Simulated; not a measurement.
`[CH3][Sn]([NH2])([OH])[F]` + HCl → `[CH3][Sn]([OH])([F])[Cl]` + NH₃ at 700 K and 1 bar (ligand exchange at the Sn–N bond).

Isolated molecules relaxed with PBE0-D4/def2-TZVP; ΔE leaves out vibrations. CCSD(T)/CBS adds triple-zeta CCSD(T) − MP2 to the extrapolated MP2 energy (def2 sets, frozen cores). This one scheme is used for every species. Elements past krypton have def2 core potentials. For Sn outer-core shells are correlated without core-valence functions, which leaves a few kJ/mol of doubt a bond. One conformer a species, not always the lowest.

| species | CCSD(T)/CBS energy (Eh) | H − E (kJ/mol) | S (J/(mol·K)) |
| --- | --- | --- | --- |
| `[CH3][Sn]([NH2])([OH])[F]` | -485.44180 | 292.3 | 533.6 |
| HCl | -460.38127 | 38.4 | 211.8 |
| `[CH3][Sn]([OH])([F])[Cl]` | -889.34819 | 219.4 | 515.5 |
| NH₃ | -56.50880 | 116.9 | 226.5 |

H − E and S are ideal-gas, rigid-rotor, harmonic terms from PBE0-D4/def2-TZVP, for one conformer and one mirror image of each species. 1 Eh = 2625.50 kJ/mol, R = 8.31446 J/(mol·K).

Problem. By hand: ΔE, ΔH, ΔS and ΔG.

Solution. ΔE = (-889.34819) + (-56.50880) − (-485.44180) − (-460.38127) = -0.03392 Eh = -89.1 kJ/mol. Δ(H − E) = 219.4 + 116.9 − 292.3 − 38.4 = 5.6, so ΔH = -83.5 kJ/mol. ΔS = 515.5 + 226.5 − 533.6 − 211.8 = -3.4 J/(mol·K). ΔG = -83.5 − 700 × (-3.4)/1000 = -81.1 kJ/mol.

Problem. By hand: the equilibrium constant, and the temperature at which ΔG would vanish if ΔH and ΔS stayed fixed.

Solution. log₁₀ K = −ΔG/(RT ln 10) = 6.1. ΔG = 0 at ΔH/ΔS = 24559 K, far beyond where these terms or the molecules hold.

The number of gas molecules stays the same, so ΔS is small and ΔH decides. A doubt of 5 kJ/mol in ΔE shifts log₁₀ K by 0.4 here. Other conformers and mirror images would add mixing entropy, several J/(mol·K) or more a flexible species. Modes under 60 cm⁻¹, often nearly free rotors, make the harmonic entropy too high. These are equilibria of isolated gas molecules and say nothing of rates. Largest T1 diagnostic: 0.013 (customary marks: 0.02 for closed shells, 0.045 for open ones).

Wall times of runs on species here (2 to 11 atoms): PBE0-D4/def2-TZVP relaxation (4 runs), 0.65 s to 1.7 min each; PBE0-D4/def2-TZVP vibrational analysis (4 runs), 1.5 s to 2.2 min each. They ran on 2 to 4 threads of various AMD EPYC, Arm Neoverse and Intel Xeon processors (where recorded). Some hosts were shared, so the times are rough. The program was a development build.
